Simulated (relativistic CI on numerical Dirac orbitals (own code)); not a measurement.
**Energy levels of Np²⁹⁺**

Calculated at this level of theory: Dirac-Coulomb-Breit CI, KLI orbitals optimised for each configuration, QED by a radiative potential, unscaled Slater integrals (own radial code, finite nucleus).

Configurations in the expansion (outside the closed core [Kr] 4d10): 4f¹⁴5s²5p², 4f¹⁴5s5p³, 4f¹⁴5s²5p5d, 4f¹⁴5p⁴, 4f¹⁴5s²5d², 4f¹⁴5s5p²5d, 4f¹⁴5s²5p5f, 4f¹²5s²5p⁴, 4f¹⁴5p²5d², 4f¹⁴5s5p²5f, 4f¹⁴5s²5p5g, 4f¹⁴5s²5f², 4f¹³5s²5p³, 4f¹³5s5p⁴, 4f¹⁴5p³5d, 4f¹⁴5s5p5d². Levels of other configurations are missing.

The lowest level is 4f¹⁴5s²5p² ³P0, with 70 % of that term; Hund's rules for 4f¹⁴5s²5p² give ³P with J = 0, in agreement.

```csv
No.,Configuration,Term,J,E (cm⁻¹),%,Next component (%),Landé g,jj configuration (%)
1,4f¹⁴5s²5p²,³P,0,0,70,30 ¹S,,5p1/2^2 (99)
2,4f¹⁴5s²5p²,³P,1,574706,99,,1.499,5p1/2 5p3/2 (99)
3,4f¹⁴5s²5p²,¹D,2,597079,64,36 ³P,1.177,5p1/2 5p3/2 (99)
4,4f¹⁴5s5p³,³P°,2,1122730,45,30 ⁵S°,1.558,5s 5p3/2 (97)
5,4f¹⁴5s²5p²,³P,2,1189462,63,36 ¹D,1.319,5p3/2^2 (99)
6,4f¹⁴5s5p³,³D°,1,1201747,35,26 ¹P°,1.076,5s 5p3/2 (94)
7,4f¹⁴5s²5p²,¹S,0,1238417,69,30 ³P,,5p3/2^2 (99)
8,4f¹⁴5s²5p5d,³F°,2,1442365,74,20 ¹D°,0.764,5p1/2 5d3/2 (98)
9,4f¹⁴5s²5p5d,³D°,1,1536596,51,26 ¹P°,0.858,5p1/2 5d3/2 (94)
10,4f¹⁴5s²5p5d,³P°,2,1586739,36,29 ³D°,1.363,5p1/2 5d5/2 (79)
11,4f¹⁴5s²5p5d,³F°,3,1595967,49,22 ³D°,1.137,5p1/2 5d5/2 (91)
12,4f¹⁴5s5p³,³D°,2,1694507,46,33 ⁵S°,1.466,5s 5p1/2 5p3/2^2 (79)
13,4f¹⁴5s5p³,³D°,3,1733594,89,8 4f¹⁴5s²5p5d ³F°,1.304,5s 5p1/2 5p3/2^2 (89)
14,4f¹⁴5s5p³,³P°,0,1756778,96,3 4f¹⁴5s²5p5d ³P°,,5s 5p1/2 5p3/2^2 (96)
15,4f¹⁴5s5p³,³P°,1,1797083,46,20 ³D°,1.287,5s 5p1/2 5p3/2^2 (94)
16,4f¹⁴5s5p³,¹D°,2,1808859,70,14 ³D°,1.096,5s 5p1/2 5p3/2^2 (91)
17,4f¹⁴5s5p³,³S°,1,1816774,38,23 ³D°,1.362,5s 5p1/2 5p3/2^2 (96)
18,4f¹⁴5s5p²5d,⁵F,1,2000948,43,41 ³D,0.429,5s 5p1/2^2 5d3/2 (98)
19,4f¹⁴5s5p²5d,³D,2,2017741,29,22 ⁵F,1.157,5s 5p1/2^2 5d3/2 (94)
20,4f¹⁴5s²5p5d,³D°,2,2099422,48,25 ¹D°,1.044,5p3/2 5d3/2 (92)
21,4f¹⁴5s²5p5d,³P°,1,2108631,56,34 ³D°,1.132,5p3/2 5d3/2 (94)
22,4f¹⁴5s²5p5d,³P°,0,2110277,96,3 4f¹⁴5s5p³ ³P°,,5p3/2 5d3/2 (96)
23,4f¹⁴5s²5p5d,³F°,3,2111797,43,32 ¹F°,1.117,5p3/2 5d3/2 (92)
24,4f¹⁴5s5p²5d,³D,3,2143803,31,22 ⁵D,1.359,5s 5p1/2^2 5d5/2 (95)
25,4f¹⁴5s²5p5d,³F°,4,2155786,99,,1.248,5p3/2 5d5/2 (99)
26,4f¹⁴5s²5p5d,³P°,2,2172410,41,34 ¹D°,1.282,5p3/2 5d5/2 (87)
27,4f¹⁴5s5p²5d,³F,2,2179696,27,21 ¹D,1.047,5s 5p1/2^2 5d5/2 (88)
28,4f¹³5s²5p³,³G,5,2257810,52,26 ⁵F,1.205,4f7/2^7 5p3/2 (100)
29,4f¹⁴5s²5p5d,³D°,3,2258439,54,44 ¹F°,1.183,5p3/2 5d5/2 (92)
30,4f¹³5s²5p³,³D,2,2263029,32,27 ¹D,1.054,4f7/2^7 5p3/2 (98)
31,4f¹⁴5s²5p5d,¹P°,1,2270057,63,22 ³P°,1.088,5p3/2 5d5/2 (94)
32,4f¹³5s²5p³,³F,3,2271153,36,27 ³D,1.136,4f7/2^7 5p3/2 (99)
33,4f¹³5s²5p³,³F,4,2282025,50,17 ⁵F,1.185,4f7/2^7 5p3/2 (100)
34,4f¹³5s²5p³,³D,1,2347996,60,25 ⁵F,0.468,4f5/2^5 4f7/2^8 5p3/2 (100)
35,4f¹³5s²5p³,³G,4,2363320,26,24 ¹G,1.043,4f5/2^5 4f7/2^8 5p3/2 (100)
36,4f¹⁴5p⁴,³P,2,2364380,55,26 ¹D,1.266,5p3/2^2 (81)
37,4f¹³5s²5p³,³F,2,2371738,48,20 ⁵F,0.867,4f5/2^5 4f7/2^8 5p3/2 (96)
38,4f¹⁴5s5p³,³P°,2,2375765,45,16 ¹D°,1.409,5s 5p3/2^3 (87)
39,4f¹³5s²5p³,³F,3,2380004,34,29 ³G,0.999,4f5/2^5 4f7/2^8 5p3/2 (99)
40,4f¹⁴5p⁴,¹S,0,2397560,55,33 ³P,,5p3/2^2 (88)
41,4f¹⁴5s5p³,¹P°,1,2448674,38,24 ³S°,1.182,5s 5p3/2^3 (93)
42,4f¹⁴5s5p²5d,⁵D,0,2526278,85,13 ³P,,5s 5p1/2 5p3/2 5d3/2 (96)
43,4f¹⁴5s5p²5d,⁵D,1,2529316,55,21 ⁵F,1.172,5s 5p1/2 5p3/2 5d3/2 (98)
44,4f¹⁴5s5p²5d,⁵F,2,2532003,45,20 ³F,1.096,5s 5p1/2 5p3/2 5d3/2 (95)
45,4f¹⁴5s5p²5d,⁵F,3,2543291,46,30 ³F,1.128,5s 5p1/2 5p3/2 5d3/2 (92)
46,4f¹⁴5s5p²5d,³G,4,2580474,32,26 ⁵F,1.181,5s 5p1/2 5p3/2 5d3/2 (84)
47,4f¹⁴5s²5p5f,³G,3,2597552,32,23 4f¹⁴5s5p²5d ³G,0.889,5s 5p1/2 5p3/2 5d3/2 (52)
48,4f¹⁴5s5p²5d,³F,2,2618069,54,11 ⁵D,0.912,5s 5p1/2 5p3/2 5d3/2 (72)
49,4f¹⁴5s5p²5d,⁵D,4,2627767,50,31 ⁵F,1.398,5s 5p1/2 5p3/2 5d5/2 (98)
50,4f¹⁴5s5p²5d,³D,3,2632013,26,20 ³F,1.332,5s 5p1/2 5p3/2 5d3/2 (74)
51,4f¹⁴5s5p²5d,⁵P,2,2644115,22,21 ³D,1.229,5s 5p1/2 5p3/2 5d3/2 (79)
52,4f¹⁴5s5p²5d,⁵P,1,2649509,24,23 ³P,1.542,5s 5p1/2 5p3/2 5d3/2 (94)
53,4f¹⁴5s5p²5d,³D,2,2659136,21,16 4f¹⁴5s²5p5f ³F,1.110,5s 5p1/2 5p3/2 5d3/2 (50)
54,4f¹⁴5s5p²5d,³D,1,2662995,30,18 ⁵P,1.133,5s 5p1/2 5p3/2 5d3/2 (86)
55,4f¹⁴5s²5p5f,³D,3,2675924,28,22 4f¹⁴5s5p²5d ⁵P,1.285,5p1/2 5f7/2 (58)
56,4f¹⁴5s5p²5d,³G,5,2683612,56,43 ⁵F,1.284,5s 5p1/2 5p3/2 5d5/2 (98)
57,4f¹⁴5s²5p5f,³G,4,2685538,31,22 ³F,1.136,5p1/2 5f7/2 (72)
58,4f¹⁴5s5p²5d,³P,2,2687493,40,15 ⁵P,1.364,5s 5p1/2 5p3/2 5d5/2 (89)
59,4f¹⁴5s5p²5d,³D,1,2706087,58,22 ³P,0.946,5s 5p1/2 5p3/2 5d3/2 (53)
60,4f¹⁴5s²5p5f,³G,3,2722317,29,21 4f¹⁴5s5p²5d ¹F,0.935,5s 5p1/2 5p3/2 5d3/2 (41)
61,4f¹⁴5s5p²5d,³D,3,2725468,32,31 ³F,1.205,5s 5p1/2 5p3/2 5d5/2 (75)
62,4f¹⁴5s5p²5d,³P,0,2743738,80,11 ¹S,,5s 5p1/2 5p3/2 5d3/2 (84)
63,4f¹⁴5s5p²5d,³P,1,2746757,39,27 ³D,1.140,5s 5p1/2 5p3/2 5d3/2 (51)
64,4f¹⁴5s5p²5d,¹D,2,2749963,32,19 ³P,1.157,5s 5p1/2 5p3/2 5d5/2 (80)
65,4f¹⁴5s5p²5d,³D,3,2752106,54,26 ³F,1.246,5s 5p1/2 5p3/2 5d5/2 (84)
66,4f¹⁴5s5p²5d,¹G,4,2757338,52,31 ³F,1.126,5s 5p1/2 5p3/2 5d5/2 (88)
67,4f¹⁴5s5p²5d,³F,2,2779130,22,17 ¹D,1.005,5s 5p1/2 5p3/2 5d3/2 (60)
68,4f¹⁴5s5p²5d,³D,1,2793451,47,26 ¹P,0.844,5s 5p1/2 5p3/2 5d5/2 (92)
69,4f¹⁴5s5p²5d,³D,3,2810821,29,22 ³F,1.164,5s 5p1/2 5p3/2 5d5/2 (71)
70,4f¹⁴5s5p²5d,³F,4,2813324,39,31 ³G,1.146,5s 5p1/2 5p3/2 5d5/2 (70)
```

Energies count from the lowest computed level; ° marks odd parity. Filled j subshells are mostly left out of the jj labels.

The mean weight of the leading LS term, summed over parents, in these 70 levels is 48 %, and that of the leading jj configuration (from the same eigenvectors) 87 %, so the LS labels are nominal.

At this charge energies of transitions that change n are usually good to better than 1 %, and those within a shell (Δn = 0) to a few per cent.

LS names give the leading component of a level, which can be under half, so a name can repeat, a term be missing and a line seem to break the LS rules.

The run behind this took 1.2 s of wall time on one thread (processor not recorded).
